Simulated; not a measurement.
Isolated molecules relaxed with PBE0-D4/def2-TZVP; ΔE leaves out vibrations. CCSD(T)/CBS is the MP2 limit (def2-TZVPP, def2-QZVPP) plus CCSD(T) − MP2 in def2-TZVPP, frozen cores. This one scheme is used for every species. Triplets are unrestricted, without spin–orbit coupling. One conformer a species, not always the lowest.

Reaction (formal loss of a carbene): `[CH3][Al]([OH])[OH]` → `[CH2]` (triplet) + `[OH][AlH][OH]`

```json
{"level": "CCSD(T)/def2-SVP", "ΔE (kJ/mol)": "454.4"}
{"level": "CCSD/def2-TZVPP", "ΔE (kJ/mol)": "458.0"}
```

(1) What does CCSD(T)/CBS give? (An estimate is asked.)

Largest T1 diagnostic among the species: 0.012.

Answers

(1) The program gave: +481.8 kJ/mol. The listed levels differ from it by -27.4, -23.8 kJ/mol.

From PBE to PBE0 (25 % exact exchange), in def2-TZVPP and without D4, ΔE moves by −8.4 kJ/mol. Leaving LDA and LC-ωPBE aside and taking each functional with its dispersion term where it has one, the values, not all of them listed here, spread over 31.8 kJ/mol, from r2SCAN0-D4 to ωB97X-V. LDA lies +68.9 kJ/mol from PBE without D4. The D4 term adds +8.0 kJ/mol with B3LYP and +4.3 kJ/mol with PBE0; it sums over pairs of atoms, weighted by their polarisabilities, and B3LYP, whose exchange is more repulsive, gets the larger term.

B3LYP here is the variant with VWN-RPA as its local correlation; programs differ in this.

CCSD(T)/CBS has its own doubt, a few kJ/mol and more with outer-core shells, so smaller differences from it don't rank the levels.

Wall-clock times of runs on species here (3 to 9 atoms): CCSD(T)/def2-SVP single point (3 runs), 0.3 to 1.5 s each; r2SCAN0-D4/def2-TZVPP single point (3 runs), 0.8 to 2.8 s each; CCSD(T)/def2-TZVPP single point (3 runs), 1 to 37 s each; CCSD(T)/def2-QZVPP single point (2 runs), 5.5 to 23 s each. They ran on 2 to 4 threads of various AMD EPYC, Arm Neoverse and Intel Xeon processors. The hosts were shared, and the program was a development build.
